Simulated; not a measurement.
Consider the redistribution: `B[SiH2]CCl` + `C=N[SiH2][SbH2]` → `B[SiH2]N=C` + `ClC[SiH2][SbH2]`.

Computed with an electronic-structure code on PBE0-D4/def2-TZVP structures; ΔE is electronic, products minus reactants. CCSD(T)/CBS adds triple-zeta CCSD(T) − MP2 to the extrapolated MP2 energy (def2 sets, frozen cores). Functionals use def2-TZVPP. B3LYP here is the variant with VWN-RPA as its local correlation; programs differ in this. Elements past krypton have def2 core potentials. For Sb outer-core shells are correlated without core-valence functions, which leaves a few kJ/mol of doubt a bond. One conformer a species, not always the lowest. Close contacts that the SMILES don't draw, and that count in the energies: Cl···B 2.22 Å in `B[SiH2]CCl`.

| level | ΔE (kJ/mol) | difference from CCSD(T)/CBS |
| --- | --- | --- |
| PBE-D4 | 20.0 | 16.1 |
| r2SCAN-D4 | 12.5 | 8.6 |
| PBE0-D4 | 13.2 | 9.3 |
| B3LYP-D4 | 1.7 | -2.2 |
| ωB97X-V | 1.9 | -2.0 |
| ωB97M-V | 7.6 | 3.7 |
| B2PLYP | 0.8 | -3.1 |
| PBE | 17.5 | 13.6 |
| r2SCAN | 12.1 | 8.2 |
| PBE0 | 11.2 | 7.3 |
| B3LYP | -2.6 | -6.5 |
| HF/def2-TZVPP | -34.6 | -38.5 |
| MP2/def2-TZVPP | 8.3 | 4.4 |
| SCS-MP2/def2-TZVPP | -0.1 | -4.0 |
| CCSD/def2-TZVPP | -3.6 | -7.5 |
| CCSD(T)/def2-TZVPP | 4.1 | 0.2 |
| HF/def2-QZVPP | -35.1 | -39.0 |
| MP2/def2-QZVPP | 8.1 | 4.2 |
| SCS-MP2/def2-QZVPP | -0.6 | -4.5 |
| HF/CBS(def2) | -35.1 | -39.0 |
| MP2/CBS(def2) | 8.2 | 4.3 |
| CCSD/CBS(def2) | -3.7 | -7.6 |
| CCSD(T)/CBS | 3.9 | 0 |

Largest T1 diagnostic among the species: 0.014.

The D4 term adds +4.3 kJ/mol with B3LYP and +1.9 kJ/mol with PBE0; it sums over pairs of atoms, weighted by their polarisabilities, and B3LYP, whose exchange is more repulsive, gets the larger term. From PBE to PBE0 (25 % exact exchange), in def2-TZVPP and without D4, ΔE moves by −6.2 kJ/mol. In def2-TZVPP, CCSD(T) changes the Hartree–Fock value by +38.7 kJ/mol (the triples alone add +7.6 kJ/mol) and MP2 changes it by +42.9 kJ/mol.

CCSD(T)/CBS has its own doubt, a few kJ/mol and more with outer-core shells, so smaller differences from it don't rank the levels.

Wall-clock times of runs on species here (10 atoms): PBE-D4/def2-TZVPP single point (4 runs), 2 to 3.6 s each on 2 to 4 threads; r2SCAN-D4/def2-TZVPP single point (4 runs), 4 to 7 s each on 2 to 4 threads; wB97X-V/def2-TZVPP single point (4 runs), 6.5 to 11 s each on 2 to 4 threads; wB97M-V/def2-TZVPP single point (4 runs), 10 to 17 s each on 2 to 4 threads; PBE0-D4/def2-TZVP relaxation (4 runs), 23 to 49 s each on 2 to 4 threads; PBE0-D4/def2-TZVP vibrational analysis (2 runs), 1.8 to 2.9 min each on 2 threads. They ran on various AMD EPYC and Arm Neoverse processors. The hosts were shared, and the program was a development build.
